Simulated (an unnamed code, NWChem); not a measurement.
Ligand exchange: C2H7FSi + Si2H4F2 → SiH2(CH3)F + CH6F2Si2

Species: C2H7FSi `CC[SiH2]F`, singlet; Si2H4F2 `F[SiH2][SiH2]F`, singlet; SiH2(CH3)F, singlet; CH6F2Si2 `C[SiH](F)[SiH2]F`, singlet. The partners trade CH3 for H: C–CH3 and Si–H bonds give way to C–H and Si–CH3.

Shapes, held fixed at every level: PBE0-D4/def2-TZVP. Flexible molecules stand in one conformer, not always the lowest. Programs: the unnamed code. Electronic energies: no zero-point or thermal term.

Task: Estimate ΔE of this reaction.

Result: The highest level, CCSD(T)/CBS estimate, gives ΔE = -63.2 kJ/mol; the levels span -68.4 to -57.8. The column of differences is taken from that level and isn't an error. No measured value is set beside it here. The CBS estimate extrapolates MP2 from def2-TZVPP and def2-QZVPP and adds CCSD(T) − MP2 in the triple-zeta set, cores frozen.

```json
{"level": "HF/def2-TZVPP", "kind": "Hartree–Fock", "ΔE (kJ/mol)": "-57.8", "less CCSD(T)/CBS estimate": "+5.4"}
{"level": "PBE-D4/def2-TZVPP", "kind": "GGA", "ΔE (kJ/mol)": "-64.6", "less CCSD(T)/CBS estimate": "-1.4"}
{"level": "r2SCAN-D4/def2-TZVPP", "kind": "meta-GGA", "ΔE (kJ/mol)": "-68.4", "less CCSD(T)/CBS estimate": "-5.2"}
{"level": "MP2/def2-TZVPP", "kind": "perturbation theory", "ΔE (kJ/mol)": "-63.8", "less CCSD(T)/CBS estimate": "-0.6"}
{"level": "CCSD(T)/def2-TZVPP", "kind": "coupled cluster or CI", "ΔE (kJ/mol)": "-61.6", "less CCSD(T)/CBS estimate": "+1.6"}
{"level": "CCSD/def2-TZVPP", "kind": "coupled cluster or CI", "ΔE (kJ/mol)": "-61.0", "less CCSD(T)/CBS estimate": "+2.2"}
{"level": "CCSD(T)/CBS estimate", "kind": "coupled cluster or CI", "ΔE (kJ/mol)": "-63.2", "less CCSD(T)/CBS estimate": "0.0"}
```

The unnamed code was a development build.
